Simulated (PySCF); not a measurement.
**Radial density of Th(57+) (thorium, charge +57)**

UHF, [Ar] 3d10 4s2 4p3, high-spin 4S determinant. Calculation: PySCF 2.14, in an even-tempered Gaussian basis (17 s from 8.6 bohr⁻², ratio 2.5; 11 p from 11 bohr⁻², ratio 2.5; 7 d from 20 bohr⁻², ratio 2.5; 4 f from 53 bohr⁻², ratio 2.7; 4 g from 79 bohr⁻², ratio 2.7); no relativity, point nucleus.

```csv
r (bohr),4πr²ρ (e/bohr),4πr²(ρα − ρβ)
0.000286,0.5156,0.0000
0.000482,1.408,0.0000
0.000810,3.756,0.0001
0.00136,9.621,0.0003
0.00229,23.03,0.0017
0.00386,49.23,0.0103
0.00649,87.24,0.0607
0.0109,115.2,0.3161
0.0183,109.5,1.2242
0.0309,123.4,2.6279
0.0519,162.5,1.1104
0.0873,127.6,1.6910
0.147,138.7,3.6317
0.247,39.32,6.1322
0.416,14.40,8.3551
0.699,0.1512,0.0662
```

A non-relativistic calculation at this Z misses sizeable relativistic shifts. Spin-orbit coupling, which splits the p, d and f shells strongly at this Z, is absent. Spin-orbit coupling is strong in this species (close to jj coupling), so the high-spin LS determinant is a model state, not a physical level.
